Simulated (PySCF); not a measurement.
# Radial density of Po(68+) (polonium, charge +68)

r2SCANh, [Ne] 3s2 3p4, high-spin 3P determinant. All numbers are calculated (PySCF 2.14, the non-relativistic Hamiltonian (point nucleus), in an even-tempered Gaussian basis (16 s from 20 bohr⁻², ratio 2.5; 10 p from 26 bohr⁻², ratio 2.5; 4 d from 110 bohr⁻², ratio 2.7; 4 f from 160 bohr⁻², ratio 2.7)).

```json
{"r (bohr)": "0.000297", "4πr²ρ (e/bohr)": "0.4494", "4πr²(ρα − ρβ)": "0.0000"}
{"r (bohr)": "0.000499", "4πr²ρ (e/bohr)": "1.229", "4πr²(ρα − ρβ)": "0.0000"}
{"r (bohr)": "0.000840", "4πr²ρ (e/bohr)": "3.284", "4πr²(ρα − ρβ)": "0.0001"}
{"r (bohr)": "0.00141", "4πr²ρ (e/bohr)": "8.438", "4πr²(ρα − ρβ)": "0.0005"}
{"r (bohr)": "0.00238", "4πr²ρ (e/bohr)": "20.31", "4πr²(ρα − ρβ)": "0.0028"}
{"r (bohr)": "0.00400", "4πr²ρ (e/bohr)": "43.79", "4πr²(ρα − ρβ)": "0.0175"}
{"r (bohr)": "0.00672", "4πr²ρ (e/bohr)": "78.69", "4πr²(ρα − ρβ)": "0.1064"}
{"r (bohr)": "0.0113", "4πr²ρ (e/bohr)": "105.9", "4πr²(ρα − ρβ)": "0.5673"}
{"r (bohr)": "0.0190", "4πr²ρ (e/bohr)": "100.4", "4πr²(ρα − ρβ)": "2.2825"}
{"r (bohr)": "0.0320", "4πr²ρ (e/bohr)": "104.8", "4πr²(ρα − ρβ)": "5.3624"}
{"r (bohr)": "0.0538", "4πr²ρ (e/bohr)": "132.5", "4πr²(ρα − ρβ)": "3.4201"}
{"r (bohr)": "0.0905", "4πr²ρ (e/bohr)": "62.80", "4πr²(ρα − ρβ)": "1.4944"}
{"r (bohr)": "0.152", "4πr²ρ (e/bohr)": "49.56", "4πr²(ρα − ρβ)": "15.3863"}
{"r (bohr)": "0.256", "4πr²ρ (e/bohr)": "12.08", "4πr²(ρα − ρβ)": "3.6947"}
{"r (bohr)": "0.431", "4πr²ρ (e/bohr)": "0.1224", "4πr²(ρα − ρβ)": "0.0314"}
```

A non-relativistic calculation at this Z misses sizeable relativistic shifts. Spin-orbit coupling is strong in this species (close to jj coupling), so the high-spin LS determinant is a model state, not a physical level.
